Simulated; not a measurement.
## Worked example: SnCl4 + C2H3Sn → SnCl3 + C2H3ClSn

Species: SnCl4 (tin tetrachloride) `[Cl][Sn]([Cl])([Cl])[Cl]`, singlet; C2H3Sn `C#[C][SnH2]`, doublet; SnCl3 `[Cl][Sn]([Cl])[Cl]`, doublet; C2H3ClSn `C#[C][SnH2][Cl]`, singlet. A radical takes Cl: the energy is the difference in strength between two Sn–Cl bonds in different surroundings.

Shapes, held fixed at every level: PBE0-D4/def2-TZVP. Programs: an electronic-structure code. Electronic energies: no zero-point or thermal term.

At CCSD(T)/def2-TZVPP; 1 Eh = 2625.50 kJ/mol:

| species | energy (Eh) |
| --- | --- |
| SnCl4 | -2052.746540 |
| C2H3Sn | -291.410495 |
| SnCl3 | -1592.950059 |
| C2H3ClSn | -751.220525 |

Problem. Work out ΔE of the reaction at this level.

Solution. 
1. Products less reactants: (-1592.950059) + (-751.220525) − [(-2052.746540) + (-291.410495)] = -0.013549 Eh = -35.6 kJ/mol.

Other levels give -50.9 (B3LYP-D4/def2-TZVPP) to -28.0 kJ/mol (CCSD/def2-SVP). No measured value is set beside it here. Open shells run unrestricted. For atoms past krypton def2 sets carry core potentials with scalar relativity. Outer-core shells of Sn are correlated in most correlated rows, in sets that cover them unevenly.

Run times: 26 timed runs behind this (inputs of 4 to 7 atoms) needed 0.9 s to 2.2 min of wall time each (median 5.5 s), on 2 to 4 threads of Arm Neoverse V1 or Arm Neoverse V2 (where recorded), plus one NVIDIA H100 GPU for one of the runs. Some hosts and some GPUs were shared, so the times are rough. The program was a development build.
